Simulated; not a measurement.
Reactions of `[SiH3]CC[SiH2]Cl`.

Computed with an electronic-structure code on PBE0-D4/def2-TZVP structures; ΔE is electronic, products minus reactants. CBS: MP2 limit from def2 TZ/QZ plus the TZ coupled-cluster correction, frozen cores. This one scheme is used for every species. Functionals use def2-TZVPP. B3LYP here is the variant with VWN-RPA as its local correlation; programs differ in this. For As, Ga, Ge outer-core shells are correlated without core-valence functions, which leaves a few kJ/mol of doubt a bond. Scalar relativity is left out up to krypton. Each species was taken in one conformer, which may not be the lowest. Close contacts that the SMILES don't draw, and that count in the energies: H···Ga 2.03 Å in `[SiH3]CC[SiH2][SiH2][GaH2]`.

```json
{"reaction": "`[SiH3]CC[SiH2]Cl` + `BC` → `BCC[SiH2]Cl` + `C[SiH3]`", "B3LYP-D4 (kcal/mol)": "-0.9"}
{"reaction": "`[SiH3]CC[SiH2]Cl` + `O[SiH](Cl)Cl` → `Cl[SiH2]O[SiH](Cl)Cl` + `CC[SiH3]`", "B3LYP-D4 (kcal/mol)": "-29.2"}
{"reaction": "`[SiH3]CC[SiH2]Cl` → `C[SiH2][SiH](C)Cl`", "B3LYP-D4 (kcal/mol)": "-15.3"}
{"reaction": "`[SiH3]CC[SiH2]Cl` + `[NH2][GeH3]` → `Cl[SiH2][NH][GeH3]` + `CC[SiH3]`", "B3LYP-D4 (kcal/mol)": "-19.2"}
{"reaction": "`[SiH3]CC[SiH2]Cl` + `BC[SiH2]Cl` → `Cl[SiH2]C[SiH2]Cl` + `BCC[SiH3]`", "B3LYP-D4 (kcal/mol)": "2.4"}
{"reaction": "`[SiH3]CC[SiH2]Cl` + `CBOCC` → `[SiH3]CC[SiH3]` + `CCOB(C)Cl`", "B3LYP-D4 (kcal/mol)": "0.3"}
{"reaction": "`[SiH3]CC[SiH2]Cl` + `[BH2][GeH]1[CH2][O]1` → `[SiH3][GeH]1[CH2][O]1` + `BCC[SiH2]Cl`", "B3LYP-D4 (kcal/mol)": "-5.7"}
{"reaction": "`[SiH3]CC[SiH2]Cl` + `NC([SiH3])[AsH2]` → `NC([SiH3])[SiH2]Cl` + `[SiH3]CC[AsH2]`", "B3LYP-D4 (kcal/mol)": "-0.1"}
{"reaction": "`[SiH3]CC[SiH2]Cl` + `[SiH3][SiH2][GaH2]` → `[SiH3]CC[SiH2][SiH2][GaH2]` + `[SiH3]Cl`", "B3LYP-D4 (kcal/mol)": "-2.8"}
{"reaction": "`[SiH3]CC[SiH2]Cl` + `N[SiH2][SiH3]` → `[SiH3][SiH2]N[SiH2]Cl` + `CC[SiH3]`", "B3LYP-D4 (kcal/mol)": "-18.8"}
```

Give the CCSD(T)/CBS values in the same order. (Estimate.)

The program gave: -1.3, -28.5, -14.7, -19.2, 1.4, 0.4, -5.7, 0.1, -3.5, -18.6 kcal/mol.

Largest T1 diagnostic: 0.018, for `[BH2][GeH]1[CH2][O]1`.

Wall times of runs on species here (5 to 19 atoms): PBE0-D4/def2-TZVPP single point (26 runs), 0.7 to 13 s each on 2 to 4 threads, plus one NVIDIA H100 GPU for 5 of the runs; PBE0-D4/def2-TZVP vibrational analysis (13 runs), 13 s to 8.7 min each on 2 to 4 threads, plus one NVIDIA H100 GPU for one of the runs. They ran on various AMD EPYC and Arm Neoverse processors (where recorded). Some hosts and some GPUs were shared, and the program was a development build.
